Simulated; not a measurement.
C₃H₇O₂, charge -1, singlet, at a GFN2-xTB geometry (a state made from the parent by changing its charge) (a gas-phase anion, which may not be bound at this level). Base run: the program with MP2/6-31G*.

The input:
Input:
```yaml
crystal:
  periodic: [false, false, false]
  atoms:
    - {symbol: C, position_ang: [1.16148178, 1.07440931, -0.01354193]}
    - {symbol: C, position_ang: [0.58090193, -0.37898641, 0.11992827]}
    - {symbol: O, position_ang: [0.95245009, -1.03689518, 1.18436146]}
    - {symbol: C, position_ang: [-0.99023775, -0.23630440, 0.04919814]}
    - {symbol: O, position_ang: [-1.46724584, 0.33697079, -1.17264370]}
    - {symbol: H, position_ang: [0.90045085, 1.65004019, 0.87414380]}
    - {symbol: H, position_ang: [2.24706218, 1.02474447, -0.08483372]}
    - {symbol: H, position_ang: [0.76101945, 1.56673367, -0.89947361]}
    - {symbol: H, position_ang: [0.85550716, -0.89054420, -0.87139428]}
    - {symbol: H, position_ang: [-1.31548879, 0.37882895, 0.90120237]}
    - {symbol: H, position_ang: [-1.41362368, -1.24223813, 0.17707521]}
    - {symbol: H, position_ang: [-2.42943692, 0.35711934, -1.12396889]}
basis:
  gaussian:
    orbitals: 6-31G*
total_charge: -1
magnetization: {spin_polarized: false}
correlation: {method: mp2}
```

Variants of this job, named by their change:

```csv
change,basis functions,E (Eh),MP2 correlation (Eh),core-seconds (rough)
base,89,-268.08021,-0.75801,2
basis = STO-3G,___,___,___,0.3
basis = pcseg-0,59,-267.04428,-0.52238,0.7
basis = 6-31G,59,___,___,0.8
basis = 3-21G,59,-266.32385,-0.50695,0.4
basis = def2-SV(P),___,___,___,1
basis = cc-pVDZ,___,___,___,1
basis = 6-31+G*,109,-268.13382,-0.78223,2
"basis = 6-311+G(2d,p)",177,-268.36570,-0.93178,10
basis = aug-cc-pVDZ,178,-268.26245,-0.87193,20
basis = def2-TZVP,197,-268.45232,-0.99980,9
basis = pc-2,248,-268.45960,-1.00758,9
basis = pcseg-2,248,-268.45490,-1.01010,20
```

Problem. What belongs in the gaps?

Solution. 
- basis = STO-3G, basis functions: 32
- basis = STO-3G, E (Eh): -263.92702
- basis = STO-3G, MP2 correlation (Eh): -0.21804
- basis = 6-31G, E (Eh): -267.73345
- basis = 6-31G, MP2 correlation (Eh): -0.52103
- basis = def2-SV(P), basis functions: 84
- basis = def2-SV(P), E (Eh): -267.85427
- basis = def2-SV(P), MP2 correlation (Eh): -0.75351
- basis = cc-pVDZ, basis functions: 105
- basis = cc-pVDZ, E (Eh): -268.15927
- basis = cc-pVDZ, MP2 correlation (Eh): -0.81074

Totals compare only among sets that treat the same electrons; sets with core potentials leave the core out.

A gas-phase anion may not be bound at this level; its values then depend on the basis.
